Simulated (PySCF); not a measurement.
Compound: BMe2(malonaldehydate), C5H9BO2.
Cartesian coordinates in Å at the PBE0-D3(BJ)/def2-SVP level; atoms count from 1:
```
atom  x, y, z in Å
B1     0.4085   -0.0191    0.5049
C2     0.4584   -0.0826    2.0946
H3    -0.5458   -0.1600    2.5434
H4     0.9387    0.8191    2.5071
H5     1.0437   -0.9511    2.4366
C6     1.7877    0.0208   -0.3035
H7     1.6490    0.0846   -1.3966
H8     2.3836   -0.8834   -0.0982
H9     2.3947    0.8879    0.0038
O10   -0.4283    1.2368    0.0903
C11   -1.2319    1.2160   -0.8861
C12   -1.6205    0.0553   -1.5534
C13   -1.2201   -1.1521   -0.9833
O14   -0.4164   -1.2442   -0.0109
H15   -1.6621    2.1905   -1.1663
H16   -2.3274    0.0856   -2.3799
H17   -1.6403   -2.1048   -1.3423
```

The closed-shell ground state was solved at several levels (PySCF, density fitting, gas phase, non-relativistic).

```json
{"level": "PBE0/pcSseg-1", "basis functions": "181", "HOMO (eV)": "-7.07", "LUMO (eV)": "-2.29", "gap (eV)": "4.78", "dipole (D)": "4.02"}
{"level": "KT2/pcSseg-1", "basis functions": "181", "HOMO (eV)": "-5.94", "LUMO (eV)": "-3.16", "gap (eV)": "2.78", "dipole (D)": "3.78"}
{"level": "B3LYP/pcJ-1", "basis functions": "306", "HOMO (eV)": "-6.87", "LUMO (eV)": "-2.51", "gap (eV)": "4.36", "dipole (D)": "4.10"}
```

Q: Estimate the row for CAM-B3LYP/def2-SVPD, a basis of 238 functions; the other rows only guide the guess.

A: HOMO -8.40 eV, LUMO -1.25 eV, gap 7.15 eV, dipole 4.08 D.

Q: Over all these levels, which gives the widest orbital gap and which the narrowest?

A: CAM-B3LYP/def2-SVPD (range-separated hybrid) has the widest, 7.15 eV, and KT2/pcSseg-1 (GGA) the narrowest, 2.78 eV. Functional and basis both differ between the two, so the spread mixes both effects.

Q: How far do the dipole and the HOMO energy spread over the levels?

A: The dipole runs from 3.78 to 4.10 D (mean 4.00 D) and the HOMO from -8.40 to -5.94 eV.

One conformer stands for the species.

Wall time of the runs with 17 atoms in the input: PBE0/pcSseg-1 NMR shielding, 26 s; KT2/pcSseg-1 NMR shielding, 27 s; B3LYP/pcJ-1 indirect spin-spin coupling, 72 s; TDDFT CAM-B3LYP/def2-SVPD, 1.9 min. They ran on one thread of Intel Xeon 6975P-C. This isn't a like-for-like benchmark. The hosts were shared with other jobs, which can slow a run.
